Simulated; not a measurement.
All-electron atom: Cf9+ in [Xe] 4f14 5d9 5f4 6s2 6p6 (not the ground configuration).

All-electron calculation, scalar-relativistic Kohn-Sham, PBEsol, spin-polarised, spherical densities, finite nucleus; open shells are filled with parallel spins first (spin-orbit coupling, left out, can overturn this in heavy ions); Fermi nuclear charge, rms radius 5.84 fm (estimated from 0.836 A^(1/3) + 0.57 fm). Program: a radial shooting solver on a logarithmic mesh with Libxc functionals.

Energy parts (eV):
| part | energy |
|---|---|
| total | -894708.30 |
| kinetic | 1081580.09 |
| electron-nucleus | -2278045.63 |
| Hartree | 315789.88 |
| exchange-correlation | -14032.63 |

Orbitals (lengths in bohr, moments of r in powers of bohr; <r^-3> diverges for s and p1/2):
orbital,occ.,eigenvalue (eV),<r^-3>,<r^2>,<1/r>,<r^4>
1s up,1,-135605.5,-,0.0002181,137.9,1.390e-07
1s down,1,-135605.5,-,0.0002181,137.9,1.390e-07
2s up,1,-26123.99,-,0.003229,32.57,0.00001842
2s down,1,-26123.69,-,0.003229,32.57,0.00001842
2p up,3,-21229.03,62420,0.002992,26.20,0.00001795
2p down,3,-21228.76,62420,0.002992,26.20,0.00001795
3s up,1,-6850.617,-,0.02070,11.93,0.0006477
3s down,1,-6849.733,-,0.02070,11.93,0.0006476
3p up,3,-5511.348,15520,0.02279,10.16,0.0008125
3p down,3,-5510.414,15530,0.02279,10.16,0.0008124
3d up,5,-4457.989,1622,0.01909,9.354,0.0006330
3d down,5,-4457.146,1622,0.01908,9.355,0.0006329
4s up,1,-1927.224,-,0.09416,5.232,0.01265
4s down,1,-1926.480,-,0.09416,5.231,0.01264
4p up,3,-1490.387,4228,0.1118,4.523,0.01814
4p down,3,-1489.720,4227,0.1118,4.522,0.01813
4d up,5,-1089.391,408.0,0.1210,4.083,0.02234
4d down,5,-1088.631,408.0,0.1209,4.083,0.02228
4f up,7,-679.0724,93.71,0.1154,3.747,0.02312
4f down,7,-678.0457,93.74,0.1152,3.748,0.02301
5s up,1,-562.0053,-,0.3834,2.424,0.2040
5s down,1,-558.6480,-,0.3819,2.431,0.2025
5p up,3,-420.9723,1102,0.4862,2.082,0.3324
5p down,3,-416.9416,1110,0.4847,2.088,0.3308
5d up,5,-281.9520,92.45,0.6334,1.777,0.5848
5d down,4,-277.5827,92.88,0.6335,1.780,0.5873
5f up,4,-149.2666,14.59,0.9956,1.384,1.580
5f down,0,-145.1891,14.42,1.014,1.375,1.656
6s up,1,-191.4447,-,1.526,1.148,3.182
6s down,1,-188.5708,-,1.548,1.136,3.275
6p up,3,-148.8398,268.9,2.048,0.9703,5.756
6p down,3,-146.8467,260.7,2.082,0.9589,5.945

The highest occupied level is 6p down at -146.85 eV. The spin density at the nucleus is -18.27 e/bohr^3 (1s -1.08, 2s -11.67, 3s -21.75, 4s 25.38, 5s -99.47, 6s 90.32). The density falls to 0.001 e/bohr^3 at r = 2.75 bohr.

The calculation behind this took 0.29 s of wall time on one thread (processor not recorded).
